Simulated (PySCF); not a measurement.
Radial density of U (uranium, neutral)

r2SCAN, [Rn] 5f4 6d1 7s1, one real determinant (an excited configuration). Computed with PySCF 2.14 in cc-pVDZ-X2C, with scalar relativity by spin-free X2C-1e.

```
r (bohr)  4πr²ρ (e/bohr)  4πr²(ρα − ρβ)
  0.0110           131.1         0.0008
  0.0185           116.6         0.0005
  0.0311           162.0         0.0048
  0.0523           168.5         0.0075
  0.0879           150.0         0.0546
   0.148           151.2         0.3014
   0.249           115.7         0.6277
   0.418           75.83         0.0256
   0.704           37.65         1.4347
    1.18           15.16         2.7886
    1.99           5.995         1.3730
    3.35           1.120         0.7903
    5.63          0.2741         0.2717
    9.48         0.01271         0.0127
```

Densities and radii are taken from the X2C orbitals without a picture-change correction, which distorts them close to the nucleus.

⟨L²⟩ = 40.22 against 72 for a pure L term, so this real determinant mixes terms. Spin-orbit coupling, absent here, splits the open shell strongly.
